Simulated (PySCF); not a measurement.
The numbers below are computed, except where a source is named.
## Si2GeBH8O2

Si2GeBH8O2 is a small molecule (built as: Si site whose three back bonds go to OGeH3, OH, BHSiH3), neutral, doublet. The structure, one conformer, was relaxed in the gas phase by PBE0-D3(BJ)/def2-SVP. No frequency run checks that it is a minimum.

SMILES: O[Si](B[SiH3])[O][GeH3]

| atom | x (Å) | y (Å) | z (Å) |
| --- | --- | --- | --- |
| Si1 | -0.200 | -1.474 | 0.372 |
| O2 | 1.339 | -1.008 | 0.085 |
| Ge3 | 2.301 | 0.476 | -0.248 |
| O4 | -0.142 | -3.067 | 0.767 |
| B5 | -1.779 | -0.444 | 0.278 |
| Si6 | -1.780 | 1.466 | -0.284 |
| H7 | 1.906 | 1.535 | 0.790 |
| H8 | 3.757 | 0.021 | -0.080 |
| H9 | 1.998 | 0.914 | -1.686 |
| H10 | 0.734 | -3.469 | 0.781 |
| H11 | -2.793 | -1.028 | 0.581 |
| H12 | -2.219 | 2.386 | 0.819 |
| H13 | -0.428 | 1.962 | -0.718 |
| H14 | -2.702 | 1.715 | -1.441 |

EPR values by unrestricted B3LYP, IGLO-III on B O Si, def2-TZVP-core on Ge, pcH-1 on H (-core: s and p functions uncontracted, three tight s functions added).

Task: Predict g and the largest hyperfine couplings. Where does the spin sit?

Result: g = 2.0010, 2.0022, 2.0025. The spin sits on B5 (54 %, bonded to 2 Si + 1 H), Si1 (44 %, bonded to 1 B + 2 O) by Mulliken populations.
```tsv
atom	isotope	isotropic (MHz)	dipolar, principal values (MHz)
B5	11B	18.4	-26.7, -25.8, 52.4
Si1	29Si	4.2	-63.9, 31.4, 32.5
H12	1H	45.4	-1.9, -1.2, 3.1
H11	1H	-31.2	-13.5, 0.8, 12.8
H14	1H	36.1	-1.8, -1.2, 3.1
Si6	29Si	34.5	-1.7, -0.5, 2.1
```

Task: How do the isotropic couplings move with BHandHLYP?

Result: B5 18.4 to 15.3 MHz, Si1 4.2 to -2.0 MHz, H12 45.4 to 41.4 MHz, H11 -31.2 to -32.5 MHz.

Hyperfine couplings lack scalar relativity, which matters from Cu on.

Cost: of two timed runs behind this (inputs of 14 atoms), the shorter took 4.4 min of wall time and the longer 4.6 min, on one thread of Arm Neoverse V1. The hosts were shared, so the times are rough.
